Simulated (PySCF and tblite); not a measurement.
The numbers below are computed, except where a source is named.
System: C6H10FN, numbered as in [F:1][C@H:2]1[CH2:3][NH:4][C:5]12[CH2:6][CH2:7][CH2:8]2.

Motion: pyramidal inversion at N4. GFN2-xTB gives an electronic barrier of 5.2 kcal/mol and a reaction energy of 1.2 kcal/mol.

Task: What does PBE0/pcSseg-1 + D3(BJ) give on GFN2-xTB geometries?

Result: A barrier of 4.7 kcal/mol, 0.5 below the tight-binding barrier (from unrounded values), a reaction energy of 1.6 kcal/mol and, with GFN2-xTB thermal terms, ΔG‡(298 K) = 3.8 kcal/mol and k = 1.1×10¹⁰ s⁻¹ (1 equivalent path).

Programs: tblite and PySCF.

Time and hardware: the calculation behind this (18 atoms in its input) needed 67 s on one thread of Arm Neoverse V2, with a peak memory of 0.87 GiB. The host was shared with other jobs.
